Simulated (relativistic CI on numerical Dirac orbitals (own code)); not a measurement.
**Line list: Electric-dipole lines, Ts95+**

Calculated at this level of theory: Dirac-Coulomb-Breit CI, KLI orbitals optimised for each configuration, a model potential for QED, unscaled Slater integrals (own radial code, finite nucleus).

CI space (outside the closed core [Ne]): 3s²3p⁶3d⁴, 3s²3p⁵3d⁵, 3s²3p⁴3d⁶, 3s3p⁶3d⁵, 3p⁶3d⁶, 3s²3p⁶3d³4s, 3s3p⁵3d⁶, 3s²3p⁶3d³4p, 3s²3p⁶3d³4d, 3s²3p⁴3d⁵4s, 3s²3p⁵3d⁴4s, 3s²3p⁶3d³4f, 3s²3p⁶3d²4s², 3s²3p⁴3d⁵4p, 3s²3p⁶3d²4s4p, 3s²3p⁵3d⁴4p, 3s²3p⁶3d²4s4d, 3s²3p⁵3d³4s², 3s²3p⁶3d³5s, 3s²3p⁶3d²4p², 3s²3p⁶3d³5p, 3s²3p⁶3d²4p4d, 3s²3p⁵3d³4s4p, 3s3p⁶3d⁴4s, 3s²3p⁶3d³5d, 3s²3p⁶3d³5g, 3s²3p⁶3d³6s, 3s3p⁶3d³4s². Levels of other configurations are missing.

```tsv
λ vac (Å)	Lower	Upper	A (s⁻¹)	E lower (Ry)	E upper (Ry)
2.1168	3s²3p⁶3d⁴ ³P0 [1]	3s²3p⁵3d⁴4s ³D°1 [378]	3.47e+14	0.000	430.498
2.8433	3s²3p⁶3d⁴ ³H5 [12]	3s²3p⁵3d⁵ ³F°4 [372]	1.84e+14	89.877	410.375
2.8486	3s²3p⁶3d⁴ ³H4 [11]	3s²3p⁵3d⁵ ³D°3 [370]	1.70e+14	89.421	409.326
2.8521	3s²3p⁶3d⁴ ¹I6 [14]	3s²3p⁵3d⁵ ³G°5 [371]	3.21e+14	89.996	409.505
2.8615	3s²3p⁶3d⁴ ³P1 [2]	3s²3p⁵3d⁵ ³P°2 [350]	1.23e+14	44.098	362.554
2.8658	3s²3p⁶3d⁴ ¹G4 [3]	3s²3p⁵3d⁵ ³D°3 [351]	2.92e+14	45.252	363.236
2.8772	3s²3p⁶3d⁴ ³F3 [5]	3s²3p⁵3d⁵ ³D°3 [351]	1.19e+14	46.519	363.236
2.8802	3s²3p⁶3d⁴ ¹D2 [4]	3s²3p⁵3d⁵ ³P°2 [350]	1.65e+14	46.163	362.554
2.8926	3s²3p⁶3d⁴ ³H5 [12]	3s²3p⁵3d⁵ ³H°5 [363]	1.06e+14	89.877	404.907
2.8972	3s²3p⁶3d⁴ ¹I6 [14]	3s²3p⁵3d⁵ ³H°6 [361]	1.63e+14	89.996	404.527
2.9633	3s²3p⁵3d⁵ ³P°2 [7]	3s3p⁶3d⁵ ³F2 [356]	1.89e+14	87.007	394.524
2.9708	3s²3p⁵3d⁵ ³H°6 [25]	3s3p⁶3d⁵ ³G5 [392]	1.92e+14	130.396	437.136
2.9749	3s²3p⁵3d⁵ ³F°4 [6]	3s3p⁶3d⁵ ³D3 [355]	3.21e+14	86.183	392.500
2.9785	3s²3p⁵3d⁵ ⁵F°5 [27]	3s3p⁶3d⁵ ⁵F4 [391]	2.77e+14	130.515	436.463
2.9814	3s²3p⁵3d⁵ ⁷P°4 [24]	3s3p⁶3d⁵ ⁷S3 [385]	2.92e+14	129.509	435.159
2.9819	3s²3p⁵3d⁵ ³I°7 [28]	3s3p⁶3d⁵ ³H6 [390]	1.69e+14	130.680	436.276
2.9962	3s²3p⁵3d⁵ ³D°3 [8]	3s3p⁶3d⁵ ³D3 [355]	1.33e+14	88.359	392.500
9.7771	3s²3p⁶3d⁴ ¹I6 [14]	3s²3p⁵3d⁵ ¹H°5 [135]	1.36e+13	89.996	183.200
9.8050	3s²3p⁶3d⁴ ³F3 [5]	3s²3p⁵3d⁵ ³D°2 [67]	1.44e+13	46.519	139.459
9.8072	3s²3p⁵3d⁵ ³F°4 [6]	3s²3p⁴3d⁶ ³F4 [102]	9.61e+12	86.183	179.101
9.8178	3s²3p⁶3d⁴ ¹G4 [3]	3s²3p⁵3d⁵ ¹G°4 [59]	1.51e+13	45.252	138.069
9.8191	3s²3p⁶3d⁴ ³P1 [2]	3s²3p⁵3d⁵ ³D°1 [54]	1.57e+13	44.098	136.903
9.8278	3s²3p⁶3d⁴ ³H5 [12]	3s²3p⁵3d⁵ ³G°4 [129]	1.27e+13	89.877	182.600
9.8339	3s²3p⁶3d⁴ ¹G4 [3]	3s²3p⁵3d⁵ ³F°3 [58]	9.47e+12	45.252	137.918
9.8574	3s²3p⁶3d⁴ ³F3 [5]	3s²3p⁵3d⁵ ³F°3 [63]	1.20e+13	46.519	138.965
9.8791	3s²3p⁶3d⁴ ³P0 [1]	3s²3p⁵3d⁵ ³D°1 [19]	1.40e+13	0.000	92.242
9.8952	3s²3p⁶3d⁴ ¹D2 [4]	3s²3p⁵3d⁵ ³D°2 [61]	1.30e+13	46.163	138.255
9.9848	3s²3p⁶3d⁴ ³H5 [12]	3s²3p⁵3d⁵ ³H°5 [119]	1.08e+13	89.877	181.143
9.9995	3s²3p⁶3d⁴ ¹I6 [14]	3s²3p⁵3d⁵ ¹I°6 [118]	1.18e+13	89.996	181.127
10.201	3s²3p⁵3d⁵ ³F°4 [6]	3s²3p⁴3d⁶ ³G5 [79]	6.22e+12	86.183	175.518
```

Terms are leading LS components. Brackets give the number of a level in order of energy, since labels repeat. The list gives strong lines, with weight on those to low levels, without lines whose two gauges differ by over a factor of 2.5, among the lowest 400 of 9890 levels, so that lines to higher ones, which can be the strongest, are missing. Levels whose partners in the same complex of configurations lie outside the list can be far off, and so can their lines. Rates are taken at the computed energies, electric ones in the length gauge.

At this charge energies of transitions that change n are usually good to better than 1 %, and those within a shell (Δn = 0) to a few per cent.

LS names give the leading component of a level, which can be under half, so a name can repeat, a term be missing and a line seem to break the LS rules.

The run behind this took 23 s (wall time) on one thread (processor not recorded).
